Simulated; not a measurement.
Start from `CB(Cl)CBr` and change one atom or group to get `CB(Cl)Br`.

PBE0-D4/def2-TZVP geometries, multiplicity 1. Each molecule was computed in one conformer, which needn't be the lowest.

Scalar relativity is left out up to krypton.

| property | `CB(Cl)CBr` |
| --- | --- |
| LUMO energy (B3LYP/def2-TZVPP) / eV | -1.68 |
| LUMO energy (PBE0/def2-TZVPP) / eV | -1.47 |
| LUMO energy (ωB97M-V/def2-TZVPP) / eV | 0.55 |
| HOMO–LUMO gap (ωB97M-V/def2-TZVPP) / eV | 10.81 |
| HOMO energy (B3LYP/def2-TZVPP) / eV | -7.80 |
| HOMO–LUMO gap (PBE0/def2-TZVPP) / eV | 6.57 |

Task: What does the change do to each property? (An estimate is asked.)

Result: The calculation gave: 
```
                               property  `CB(Cl)Br`  shift
    LUMO energy (B3LYP/def2-TZVPP) / eV       -1.56   0.12
     LUMO energy (PBE0/def2-TZVPP) / eV       -1.39   0.08
  LUMO energy (ωB97M-V/def2-TZVPP) / eV        0.69   0.14
HOMO–LUMO gap (ωB97M-V/def2-TZVPP) / eV       11.30   0.49
    HOMO energy (B3LYP/def2-TZVPP) / eV       -8.11  -0.31
   HOMO–LUMO gap (PBE0/def2-TZVPP) / eV        6.99   0.42
```

With PBE0 the HOMO falls by 0.34 eV and the LUMO rises by 0.08 eV, so the gap widens by about 0.42 eV. PBE moves the HOMO by -0.32 eV and ωB97M-V by -0.35 eV.

B3LYP here is the variant with VWN-RPA as its local correlation; programs differ in this.

Spin–orbit coupling is left out; it splits and shifts lone-pair levels of the heavy atoms by tenths of an eV.

Positive LUMOs are unbound, so they and the gaps depend on the basis.

Wall-clock times of runs on species here (7 to 10 atoms): PBE0-D4/def2-TZVPP single point (2 runs), 4.3 to 4.9 s each; B97M-V/def2-TZVPP single point (2 runs), 12 to 13 s each; wB97M-V/def2-TZVPP single point (2 runs), 16 s each; PBE0-D4/def2-TZVP relaxation (2 runs), 39 to 60 s each; PBE0-D4/def2-TZVP vibrational analysis (2 runs), 3.1 to 3.4 min each. They ran on 2 to 4 threads of Arm Neoverse V1 (where recorded). Some hosts were shared with other jobs. The program was a development build.
